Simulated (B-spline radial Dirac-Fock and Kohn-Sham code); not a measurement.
# Compton profile of Lr⁹³⁺

System: Lr⁹³⁺, [He] 2s2 2p6.

The computed values come from a radial finite-basis atomic code: the impulse approximation on configuration-average Dirac-Fock orbitals. pz is in atomic units of momentum; subshell profiles are per electron, for a selection of subshells; open shells are spread over both j values by their weights.

```csv
pz,J total,J 1s1/2,J 2s1/2,J 2p1/2,J 2p3/2
10,0.1199,0.00601,0.0179,0.0103,0.0129
15,0.1091,0.00586,0.0140,0.0100,0.0123
20,0.09560,0.00567,0.0100,0.00955,0.0113
30,0.06668,0.00517,0.00414,0.00781,0.00811
40,0.04337,0.00458,0.00148,0.00568,0.00498
60,0.01883,0.00336,0.000527,0.00250,0.00151
100,0.005573,0.00161,0.000406,0.000472,0.000150
```

Q: What is the peak value J(0), and which subshell contributes most to it?

A: J(0) = 0.1289. The 2p3/2 subshell gives the largest part, 40 %.

Mean momentum ⟨p⟩ by subshell (a.u.): 1s1/2 142, 2s1/2 50.9, 2p1/2 65.0, 2p3/2 48.2.
